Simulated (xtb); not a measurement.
BrGe (SMILES [Ge][Br]), doublet, at a GFN2-xTB geometry; xtb 6.7.1 with GFN2-xTB with ALPB(water).

Starting point, a job that works:

xtb was given this input:
```
$ xtb mol.xyz --gfn 2 --chrg 0 --uhf 1 --alpb water --json

# file mol.xyz
2

Ge    -0.00000000    -0.00000000    -1.22365226
Br     0.00000000     0.00000000     1.11876778
```

It converges to -6.03163 Eh.

Edit:
```diff
-$ xtb mol.xyz --gfn 2 --chrg 0 --uhf 1 --alpb water --json
+$ xtb mol.xyz --gfn 2 --chrg 0 --uhf 1 --alpb c2hcl2 --json
```

Q: What happens when this is run?

A: The solvent name is misspelt. The program stops before any SCF cycle: `-1- solv_model_loadInternalParam: solvent: 'c2hcl2' is not parametrized`.

Edit:
```diff
-$ xtb mol.xyz --gfn 2 --chrg 0 --uhf 1 --alpb water --json
+$ xtb mol.xyz --gfn 2 --chrg 0 --uhf 1 --alpb water --solvent --json
```

Q: Predict the outcome of the edited job.

A: An option is misspelt. The program ignores the option; the run is otherwise unchanged.

Edit:
```diff
-Ge    -0.00000000    -0.00000000    -1.22365226
-Br     0.00000000     0.00000000     1.11876778
+Ge   -0.00000000   -0.00000000   -2.31236764
+Br    0.00000000    0.00000000    2.11416470
```

Q: Predict the outcome of the edited job.

A: Coordinates in bohr were typed where the program reads ångström. The run doesn't converge: `-1- scf: Self consistent charge iterator did not converge`.

Edit:
```diff
-$ xtb mol.xyz --gfn 2 --chrg 0 --uhf 1 --alpb water --json
+$ xtb mol.xyz --gfn 2 --chrg 0 --uhf 1 --json
 # file mol.xyz
-2
+1
```

Q: What happens when this is run?

A: The first line of the XYZ file counts one atom too few. The run ends without an error, but with the wrong result: -1.80990 Eh against -6.03163 Eh for the correct input (4.22 Eh). Signs: gradient norm 0.000 Eh/bohr in place of 0.006 Eh/bohr.
